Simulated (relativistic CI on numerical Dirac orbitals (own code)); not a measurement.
Sensitivity of the levels of Db LXXVIII to α and to the nuclear radius

Computed by Dirac-Coulomb-Breit CI, KLI orbitals optimised for each configuration, derivatives by finite differences, unscaled Slater integrals, QED left out (own radial code, finite nucleus).

Configurations in the expansion (outside the closed core [Ne] 3s2): 3p6 3d10, 3p6 3d9 4s, 3p6 3d9 4p, 3p6 3d9 4d, 3p5 3d10 4s, 3p6 3d9 4f, 3p6 3d8 4s2, 3p5 3d10 4p. Levels of other configurations are missing.

With x = (α/α₀)² − 1 an excitation energy changes as ω = ω₀ + qx; K = 2q/ω₀ is the relative enhancement. Terms are leading LS components, so labels can repeat. The field-shift factor is F = δν/δ⟨r²⟩ for the transition from the lowest level.

Lowest level 3p6 3d10 1S_0.

| Level | ω₀ (cm⁻¹) | q (cm⁻¹) | F (GHz/fm²) |
| --- | --- | --- | --- |
| 3p6 3d9 4s 3D_3 | 28459605 | -1.126e+07 | 60100 |
| 3p6 3d9 4s 1D_2 | 28487896 | -1.125e+07 | 60000 |
| 3p6 3d9 4p 3P°_2 | 29989813 | -1.08e+07 | 12400 |
| 3p6 3d9 4p 3F°_3 | 30001643 | -1.08e+07 | 12300 |
| 3p6 3d9 4s 3D_1 | 31292757 | -8.316e+06 | 60600 |
| 3p6 3d9 4s 3D_2 | 31307569 | -8.314e+06 | 60600 |
| 3p6 3d9 4p 3F°_2 | 32816108 | -7.87e+06 | 12900 |
| 3p6 3d9 4p 3D°_1 | 32869893 | -7.842e+06 | 12800 |
| 3p6 3d9 4p 3F°_4 | 35481141 | -2.07e+06 | 2090 |
| 3p6 3d9 4p 1D°_2 | 35490580 | -2.196e+06 | 3410 |
| 3p6 3d9 4p 1P°_1 | 35503431 | -2.224e+06 | 3720 |
| 3p6 3d9 4p 3D°_3 | 35549464 | -2.062e+06 | 2090 |
| 3p5 3d10 4s 3P°_2 | 36384777 | -7.677e+06 | 59600 |
| 3p5 3d10 4s 1P°_1 | 36437107 | -7.623e+06 | 59200 |
| 3p6 3d9 4d 3P_1 | 37409053 | -2.752e+06 | 3970 |
| 3p6 3d9 4d 3D_2 | 37523331 | -2.442e+06 | 3350 |
| 3p6 3d9 4d 3G_4 | 37536695 | -1.866e+06 | 2190 |
| 3p6 3d9 4d 3F_3 | 37591978 | -1.856e+06 | 2190 |
| 3p5 3d10 4p 3D_2 | 37954336 | -6.762e+06 | 12100 |
| 3p5 3d10 4p 3P_1 | 37982949 | -6.441e+06 | 11500 |
| 3p6 3d9 4p 3P°_0 | 38277978 | 888600 | 2590 |
| 3p6 3d9 4p 3F°_3 | 38331742 | 875800 | 2590 |
| 3p6 3d9 4p 3P°_1 | 38332015 | 875100 | 2640 |

At this charge energies of transitions that change n are usually good to better than 1 %, and those within a shell (Δn = 0) to a few per cent.

(1) Which transition from the lowest level has the largest |K|?

Answers

(1) 3p6 3d9 4s 3D_3 at 28459605 cm⁻¹, K = -0.791.
